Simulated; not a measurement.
**Molecular dynamics of Si16P**

The input (input.yaml):

```yaml
accuracy: low
crystal:
  lattice:
    - [0.0, 5.43, 5.43]
    - [5.43, 0.0, 5.43]
    - [5.43, 5.43, 0.0]
  atoms:
    - { symbol: Si, position: [-0.00015487, 0.00015973, -0.00024593] }
    - { symbol: Si, position: [0.12402774, 0.12451758, 0.12390113] }
    - { symbol: Si, position: [0.00347331, 0.0040062, 0.49598035] }
    - { symbol: Si, position: [0.1240313, 0.1243969, 0.62708758] }
    - { symbol: Si, position: [0.00344918, 0.49660256, 0.00327185] }
    - { symbol: Si, position: [0.12402041, 0.62748197, 0.12389794] }
    - { symbol: Si, position: [0.00351335, 0.49642352, 0.49594015] }
    - { symbol: Si, position: [0.12848213, 0.62403344, 0.62335078] }
    - { symbol: Si, position: [0.49609114, 0.00404522, 0.00333082] }
    - { symbol: Si, position: [0.62718416, 0.12440452, 0.12391551] }
    - { symbol: Si, position: [0.49601213, 0.00401073, 0.49589374] }
    - { symbol: Si, position: [0.62344623, 0.12927601, 0.62331107] }
    - { symbol: Si, position: [0.4960477, 0.49641332, 0.00337273] }
    - { symbol: Si, position: [0.62351354, 0.62406592, 0.12824913] }
    - { symbol: Si, position: [0.49964191, 0.50043725, 0.49937278] }
    - { symbol: Si, position: [0.62342995, 0.62385484, 0.62329741] }
    - { symbol: P, position: [0.7494282, 0.75050828, 0.74924428] }
magnetization:
  spin_polarized: true
basis:
  ecutwfc: 420.0
kpoints:
  mp_grid: { grid: [2, 2, 2] }
hamiltonian:
  xc: pbe
  dispersion: d3bj
  pseudopotentials: { kind: paw, paw: { folder: soft_1 } }
scf:
  occupations: { method: fermi_dirac, width: 0.05 }
  lower_state_search: "off"
md:
  timestep: 2
  n_steps: 170
  ensemble: nve
  temperature: 1200.0
  initial_velocities: maxwell_boltzmann
  seed: 215796
```

Command:

```bash
$ dft run input.yaml --threads 1 --pin off --max-ram 3072MiB --backend cpu --events-out ev --progress --plain --runs-dir out
```

It starts from a relaxed structure.

Output, in part (step lines):

```
md step     0: t =     0.00 fs  T =  1200.0 K  F+E_penalty+E_count = -10930.09026615 eV  E_kin = 2.481792 eV  conserved = -10927.60847417 eV  (11 SCF iters)
md step     1: t =     2.00 fs  T =  1176.1 K  F+E_penalty+E_count = -10930.04087760 eV  E_kin = 2.432267 eV  conserved = -10927.60861092 eV  (7 SCF iters)
md step     2: t =     4.00 fs  T =  1105.8 K  F+E_penalty+E_count = -10929.89491982 eV  E_kin = 2.286915 eV  conserved = -10927.60800504 eV  (6 SCF iters)
md step     3: t =     6.00 fs  T =   994.9 K  F+E_penalty+E_count = -10929.66409400 eV  E_kin = 2.057570 eV  conserved = -10927.60652375 eV  (6 SCF iters)
md step     4: t =     8.00 fs  T =   855.2 K  F+E_penalty+E_count = -10929.37299370 eV  E_kin = 1.768592 eV  conserved = -10927.60440214 eV  (6 SCF iters)
md step     5: t =    10.00 fs  T =   703.3 K  F+E_penalty+E_count = -10929.05641514 eV  E_kin = 1.454538 eV  conserved = -10927.60187680 eV  (6 SCF iters)
md step     6: t =    12.00 fs  T =   558.8 K  F+E_penalty+E_count = -10928.75500977 eV  E_kin = 1.155615 eV  conserved = -10927.59939428 eV  (6 SCF iters)
md step     7: t =    14.00 fs  T =   440.3 K  F+E_penalty+E_count = -10928.50821104 eV  E_kin = 0.910709 eV  conserved = -10927.59750207 eV  (6 SCF iters)
[... lines left out ...]
md step   170: t =   340.00 fs  T =   587.3 K  F+E_penalty+E_count = -10928.81439692 eV  E_kin = 1.214626 eV  conserved = -10927.59977055 eV  (6 SCF iters)
```

The steps, from the saved trajectory:

| time (fs) | T (K) | potential energy less start (eV) | conserved less start (meV/atom) |
| --- | --- | --- | --- |
| 0 | 1200 | 0.000 | 0.00 |
| 10 | 703 | 1.034 | 0.39 |
| 20 | 344 | 1.780 | 0.60 |
| 30 | 672 | 1.096 | 0.23 |
| 40 | 737 | 0.962 | 0.29 |
| 50 | 533 | 1.387 | 0.41 |
| 60 | 422 | 1.618 | 0.48 |
| 70 | 568 | 1.314 | 0.34 |
| 80 | 607 | 1.231 | 0.30 |
| 90 | 520 | 1.414 | 0.49 |
| 100 | 679 | 1.082 | 0.28 |
| 110 | 640 | 1.163 | 0.32 |
| 120 | 446 | 1.567 | 0.48 |
| 130 | 544 | 1.364 | 0.42 |
| 140 | 756 | 0.922 | 0.26 |
| 150 | 667 | 1.109 | 0.34 |
| 160 | 501 | 1.454 | 0.51 |
| 170 | 737 | 0.964 | 0.34 |
| 180 | 944 | 0.533 | 0.20 |
| 190 | 701 | 1.040 | 0.42 |
| 200 | 561 | 1.331 | 0.52 |
| 210 | 778 | 0.879 | 0.32 |
| 220 | 833 | 0.764 | 0.26 |
| 230 | 554 | 1.343 | 0.45 |
| 240 | 478 | 1.502 | 0.50 |
| 250 | 686 | 1.067 | 0.27 |
| 260 | 661 | 1.122 | 0.40 |
| 270 | 639 | 1.167 | 0.40 |
| 280 | 670 | 1.102 | 0.36 |
| 290 | 618 | 1.211 | 0.39 |
| 300 | 564 | 1.324 | 0.44 |
| 310 | 669 | 1.106 | 0.45 |
| 320 | 881 | 0.664 | 0.23 |
| 330 | 720 | 0.999 | 0.39 |
| 340 | 587 | 1.276 | 0.51 |

All steps were run. The conserved energy stayed within 0.7 meV per atom of its start (net change 0.51 meV per atom), so the integration is sound. Over the second half the temperature averaged 0.57 of the 1200 K drawn at the start: a run that starts near a minimum puts about half its kinetic energy into the potential. A run of 0.34 ps of so small a system gives no equilibrium averages. Limits of this set-up: coarse k mesh, a small cell, in which the defect meets its images, low accuracy level.

Mean squared displacements from the first frame to the last, about the centre of mass: Si 0.26 Å², P 4.19 Å².

Last frame:

```xyz
17
Lattice="0.0000 5.4300 5.4300 5.4300 0.0000 5.4300 5.4300 5.4300 0.0000" Properties=species:S:1:pos:R:3
Si -0.249 0.298 -0.179
Si 1.336 1.465 1.180
Si 2.646 2.969 -0.028
Si 3.728 4.382 1.274
Si 2.764 0.242 2.554
Si 3.975 1.649 4.033
Si 5.298 2.767 2.221
Si 6.682 4.063 3.713
Si 0.095 2.878 2.512
Si 1.312 4.213 4.213
Si 3.668 4.602 3.472
Si 4.579 7.399 4.252
Si 2.745 2.882 5.630
Si 4.235 4.291 6.760
Si 5.363 5.409 5.212
Si 6.798 6.743 6.706
P 7.524 6.320 8.850
```

The run took 20 min on 1 thread of Arm Neoverse V1 (shared host), peak memory 0.63 GiB.
